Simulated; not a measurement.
No2+, 100 electrons, occupied as [Rn] 5f14.

All-electron calculation, Dirac Kohn-Sham, exchange-only B88, spin-unpolarised, spherical densities, point nucleus. Program: a radial shooting solver on a logarithmic mesh with Libxc functionals.

Energy parts (hartree):
part                   energy
total             -36807.2437
kinetic            48539.4430
electron-nucleus  -98228.7107
Hartree            13461.7779
exchange            -579.7539

Orbitals (lengths in bohr, moments of r in powers of bohr):
| orbital | occ. | eigenvalue (hartree) | <1/r> |
|---|---|---|---|
| 1s1/2 | 2 | -5513.305 | 151.4 |
| 2s1/2 | 2 | -1072.809 | 39.23 |
| 2p1/2 | 2 | -1036.979 | 39.00 |
| 2p3/2 | 4 | -798.0587 | 25.71 |
| 3s1/2 | 2 | -279.5443 | 14.02 |
| 3p1/2 | 2 | -263.4267 | 13.88 |
| 3p3/2 | 4 | -206.8905 | 10.34 |
| 3d3/2 | 4 | -182.7839 | 10.24 |
| 3d5/2 | 6 | -172.1255 | 9.622 |
| 4s1/2 | 2 | -75.53958 | 5.998 |
| 4p1/2 | 2 | -68.09786 | 5.870 |
| 4p3/2 | 4 | -52.61330 | 4.662 |
| 4d3/2 | 4 | -41.24078 | 4.491 |
| 4d5/2 | 6 | -38.53304 | 4.271 |
| 4f5/2 | 6 | -23.54403 | 4.038 |
| 4f7/2 | 8 | -22.78298 | 3.955 |
| 5s1/2 | 2 | -17.82104 | 2.730 |
| 5p1/2 | 2 | -14.72818 | 2.611 |
| 5p3/2 | 4 | -10.64672 | 2.143 |
| 5d3/2 | 4 | -6.21904 | 1.924 |
| 5d5/2 | 6 | -5.62240 | 1.833 |
| 6s1/2 | 2 | -2.84904 | 1.123 |
| 6p1/2 | 2 | -1.93150 | 0.9921 |
| 6p3/2 | 4 | -1.32242 | 0.7851 |
| 5f5/2 | 6 | -0.76161 | 1.303 |
| 5f7/2 | 8 | -0.67575 | 1.256 |

The highest occupied level is 5f7/2 at -18.388 eV. The density falls to 0.001 e/bohr^3 at r = 3.48 bohr. Summed over all electrons, <r^2> = 51.73 bohr^2, which gives a Langevin (diamagnetic) susceptibility term of -41 x 10^-6 cm^3/mol.

Cost: the run behind this took 0.21 s on one thread of Arm Neoverse V2. The host was shared with other jobs.
